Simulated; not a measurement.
Polarisabilities and homonuclear dispersion coefficients (atomic units). All-electron calculation, scalar-relativistic Kohn-Sham, LDA (Slater exchange, VWN5 correlation), spin-polarised, spherical densities, finite nucleus; open shells are filled with parallel spins first (spin-orbit coupling, left out, can overturn this in heavy ions); Fermi nuclear charge, rms radius of each element as measured or else 0.836 A^(1/3) + 0.57 fm. Program: a radial shooting solver on a logarithmic mesh with Libxc functionals. Response by self-consistent Sternheimer equations with the Hartree and adiabatic LDA kernel, the relativistic mass of each level held fixed and spin-orbit coupling left out. For heavy and open-shell atoms this level of theory can miss by tens of per cent. "Uncoupled" leaves out the induced potential. Quadrupole and octupole values are given only where no p, d or f shell is open.

species,configuration,alpha1 (bohr^3),"alpha1, uncoupled",C6,recommended alpha1
Lu,[Xe] 4f14 5d1 6s2,133.8,279.6,1552,137 +/- 7
Hf+,[Xe] 4f14 5d1 6s2,48.96,90.95,480.6,-
Ta2+,[Xe] 4f14 5d3,14.79,20.92,84.78,-
W3+,[Xe] 4f14 5d3,7.620,11.00,39.83,-
Re4+,[Xe] 4f14 5d3,4.829,7.092,23.07,-
Os5+,[Xe] 4f14 5d3,3.416,5.072,14.94,-
Ir6+,[Xe] 4f14 5d3,2.580,3.856,10.36,-
Pt7+,[Xe] 4f14 5d3,2.035,3.052,7.518,-
Au8+,[Xe] 4f14 5d3,1.654,2.484,5.644,-

Recommended values: Schwerdtfeger and Nagle, table of static dipole polarisabilities (2023 update), measured or computed.

Cost: 9 timed runs behind this took 1.7 to 5.2 s of wall time each (median 1.7 s), on one thread (processor not recorded).
